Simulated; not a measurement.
`C[SiH](O)O[SiH](O)O` → `C[SiH](O)O` + `O[Si]O`  (silylene formation by 1,1-elimination)

Calculated with an electronic-structure code (gas phase, PBE0-D4/def2-TZVP geometries, no zero-point term in ΔE). CCSD(T)/CBS adds triple-zeta CCSD(T) − MP2 to the extrapolated MP2 energy (def2 sets, frozen cores). This one scheme is used for every species. One conformer a species, not always the lowest.

```json
{"species": "`C[SiH](O)O[SiH](O)O`", "CCSD(T)/CBS(def2) energy (Eh)": "-922.01264"}
{"species": "`C[SiH](O)O`", "CCSD(T)/CBS(def2) energy (Eh)": "-481.21022"}
{"species": "`O[Si]O`", "CCSD(T)/CBS(def2) energy (Eh)": "-440.69726"}
```

Q: Work out ΔE.

A: ΔE = (-481.21022) + (-440.69726) − (-922.01264) = 0.10516 Eh = +276.1 kJ/mol.

Largest T1 diagnostic among the species: 0.015.

From PBE to PBE0 (25 % exact exchange), in def2-TZVPP and without D4, ΔE moves by +25.0 kJ/mol. The D4 term adds +19.3 kJ/mol with B3LYP and +10.9 kJ/mol with PBE0; it sums over pairs of atoms, weighted by their polarisabilities, and B3LYP, whose exchange is more repulsive, gets the larger term.

B3LYP here is the variant with VWN-RPA as its local correlation; programs differ in this.

Wall times of runs on species here (5 to 15 atoms): PBE0-D4/def2-TZVPP single point (3 runs), 0.6 to 2.2 s each on 2 threads, plus one NVIDIA H100 GPU for one of the runs; PBE0-D4/def2-TZVP vibrational analysis (2 runs), 16 s to 1.9 min each on 2 threads. The processor was AMD EPYC 7R13 (where recorded). Some hosts and some GPUs were shared, and the program was a development build.
